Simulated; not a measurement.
Basis sets compared for InEt2(NMe2) (C6H16InN). Total charge 0; singlet. Geometry PBE0-D4/def2-SVP. The program on 4 threads of Intel Xeon 6975P-C on a shared host; times are rough, and most runs start from earlier orbitals.

Cartesian coordinates in Å:
```
In 0.3166 0.0627 0.5688
C 2.4148 -0.4914 0.4066
C 2.6357 -1.9865 0.1936
H 2.9385 -0.1418 1.3107
H 2.8291 0.0867 -0.4367
H 3.7070 -2.2310 0.0865
H 2.2557 -2.5869 1.0366
H 2.1306 -2.3552 -0.7142
C -0.9915 0.7738 2.1562
C -1.4300 2.2250 1.9839
H -0.4780 0.6304 3.1200
H -1.8661 0.1021 2.1662
H -2.1169 2.5434 2.7877
H -0.5762 2.9217 2.0017
H -1.9562 2.3891 1.0297
N -0.6762 -0.1341 -1.2201
C -2.0849 0.0865 -1.3716
C -0.0318 -0.5054 -2.4460
H -2.3137 0.9026 -2.0915
H -2.5515 0.3604 -0.4118
H -2.6174 -0.8144 -1.7472
H 1.0493 -0.6578 -2.2985
H -0.4399 -1.4473 -2.8734
H -0.1470 0.2675 -3.2371
```

In the def2 sets In takes a core potential; there is no spin–orbit coupling.

Binding counts from free atoms (In doublet, C triplet, H doublet, N quartet) in the same basis, without a counterpoise term.

```tsv
level	functions	energy (Eh)	HOMO (eV)	LUMO (eV)	binding per atom (eV)	wall time
PBE-D4/def2-SVP	204	-482.5143	-4.31	-1.25	3.91	2.2 s
PBE0-D4/def2-SVP	204	-482.5682	-5.47	-0.57	3.87	2.9 s
```

Q: Estimate the rows for PBE-D4/def2-TZVP, PBE0-D4/def2-TZVP.

A: 
| level | functions | energy (Eh) | HOMO (eV) | LUMO (eV) | binding per atom (eV) | wall time |
| --- | --- | --- | --- | --- | --- | --- |
| PBE-D4/def2-TZVP | 363 | -482.8479 | -4.41 | -1.39 | 3.89 | 3.2 s |
| PBE0-D4/def2-TZVP | 363 | -482.8917 | -5.55 | -0.71 | 3.84 | 6.5 s |
